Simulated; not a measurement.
The numbers below are computed, except where a source is named.
Rb, configuration [Ar] 3d10 4s2 4p5 5s1 4d1 (not the ground configuration). Level of theory: scalar-relativistic Kohn-Sham, PBEsol, spin-unpolarised, spherical densities, point nucleus (a radial shooting solver on a logarithmic mesh with Libxc functionals).

Unscreened Slater integrals over Kohn-Sham orbitals (eV). Empty in this configuration: 5p.

integral,value
"F0(4d,4d)",6.0835
"F2(4d,4d)",2.7130
"F4(4d,4d)",1.6748
"F0(4d,5s)",5.5691
"G2(4d,5s)",2.1881
"F0(4d,4p)",8.2488
"F2(4d,4p)",2.9655
"G1(4d,4p)",3.1609
"G3(4d,4p)",1.8667
"F0(4d,4s)",8.4491
"G2(4d,4s)",1.8901
"F0(4d,5p)",4.4809
"F2(4d,5p)",1.8001
"G1(4d,5p)",1.8169
"G3(4d,5p)",1.1590
"F0(5s,5s)",5.3341
"F0(5s,4p)",6.7761
"G1(5s,4p)",0.45948
"F0(5s,4s)",6.8638
"G0(5s,4s)",0.26169
"F0(5s,5p)",4.4106
"G1(5s,5p)",2.6116
"F0(4p,4p)",14.705
"F2(4p,4p)",7.6867
"F0(4p,4s)",15.762
"G1(4p,4s)",10.519
"F0(4p,5p)",5.0481
"F2(4p,5p)",0.83722
"G0(4p,5p)",0.16924
"G2(4p,5p)",0.20851
"F0(4s,4s)",17.110
"F0(4s,5p)",5.0923
"G1(4s,5p)",0.25303
"F0(5p,5p)",3.8776
"F2(5p,5p)",2.0518

Derived for the open shells (J is the average intra-shell exchange parameter used in DFT+U). 4p: J = F2/5 = 1.537 eV. 4d: Racah B = F2/49 - 5 F4/441 = 0.03638 eV, C = 35 F4/441 = 0.1329 eV, C/B = 3.65, F4/F2 = 0.617, J = (F2 + F4)/14 = 0.3134 eV.

The calculation behind this took 0.13 s (wall time) on one thread (processor not recorded).
